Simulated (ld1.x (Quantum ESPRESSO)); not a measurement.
cerium (Ce) ultrasoft: all-electron and pseudo phase curves

ld1.x (Quantum ESPRESSO) 7.5 input, shortened:

```
&input
   title='Ce', zed=58., rel=1, dft='PBE', iswitch=3,
   config='[Xe] 4f1 5d1 6s1 6p0'
 /
 &inputp
   pseudotype=3, tm=.true., lloc=-1, rcloc=1.80,
   nlcc=.true., new_core_ps=.true., rcore=1.15
 /
8
5S  1  0   2.00   0.00  1.90  2.55  0.0
6S  2  0   1.00   0.00  1.90  2.55  0.0
5P  2  1   6.00   0.00  2.25  2.40  0.0
6P  3  1   0.00   0.00  2.25  2.40  0.0
5D  3  2   1.00   0.00  2.65  3.60  0.0
5D  3  2   0.00   0.30  2.65  3.60  0.0
4F  4  3   1.00   0.00  1.45  1.65  0.0
4F  4  3   0.00   0.30  1.45  1.65  0.0
 &test
   configts(1)='4f1 5s2 5p6 5d1 6s1 6p0'
 /
```

The phase is arctan(r·u′/u) with u = r·R(r), unwrapped; energies in Ry, scanned from -5 to 5 Ry. A pole is an energy at which the radial function vanishes at the test radius. The pseudo phase is shifted by a multiple of π to meet the all-electron one at the reference energy, and phase errors are pseudo minus all-electron; the curves can meet again beyond the range given. Levels narrower than the energy grid can be missing from the lists of poles.

Question: For each channel, where are the poles, and over which energies does the pseudopotential scatter like the atom?

Answer:

```tsv
channel	radius (bohr)	reference energy (Ry)	poles, all-electron	poles, pseudo	unbroken range about the reference energy with phases within 0.05 rad	phase error 1 Ry above the reference energy (rad)
s	3.89	-0.62	-3.40, 0.39, 4.73	-3.44, 1.06	not even at the reference energy	+0.122
p	3.89	-0.40	-2.11, 1.16	-2.15, -2.01, 1.76	not even at the reference energy	+0.157
d	3.89	-0.63	-0.39, 2.59	-1.16, -0.41, 0.98	not even at the reference energy	-0.103
f	3.89	-0.83	-0.82, 1.45, 4.73	-0.86, 1.74	not even at the reference energy	+0.058
```

A Bessel basis up to 400 Ry misses an occupied level by 0.44 Ry, so cutoffs and ghosts were not judged. Its overlap operator is not positive definite in a basis up to 400 Ry (lowest eigenvalue s -0.0035, d -1.19), so the file is unfit for use: the generalised eigenproblem breaks down once the basis is large enough, and its test numbers describe a broken file. The potential misses its own reference levels by up to 0.8 eV.

Phases in the d channel:

```csv
E (Ry),all-electron,pseudo
-5.00,1.449,4.593
-4.74,1.446,4.589
-4.48,1.442,4.586
-4.22,1.437,4.582
-3.96,1.432,4.577
-3.70,1.426,4.572
-3.44,1.420,4.566
-3.18,1.413,4.560
-2.92,1.404,4.552
-2.66,1.393,4.543
-2.40,1.381,4.532
-2.14,1.365,4.519
-1.88,1.344,4.502
-1.62,1.314,4.479
-1.36,1.264,4.453
-1.10,1.162,0.991
-0.84,0.737,0.608
-0.58,-1.260,-1.340
-0.32,-1.619,-1.625
-0.06,-1.745,-1.737
0.20,-1.857,-1.862
0.46,-2.030,-2.360
0.72,-2.456,-4.454
0.98,-3.566,-4.714
1.24,-4.239,-4.802
1.50,-4.462,-4.860
1.76,-4.566,-4.914
2.02,-4.628,-4.975
2.28,-4.672,-5.054
2.54,-4.706,-5.172
2.80,-4.736,-5.374
3.06,-4.764,-5.767
3.32,-4.794,-6.431
3.58,-4.830,-7.006
3.84,-4.878,-7.307
4.10,-4.953,-7.466
4.36,-5.103,-7.560
4.62,-5.553,-7.622
4.88,-6.847,-7.665
```

Time and hardware: the calculation behind this took 1.4 s of wall time on one thread (processor not recorded).
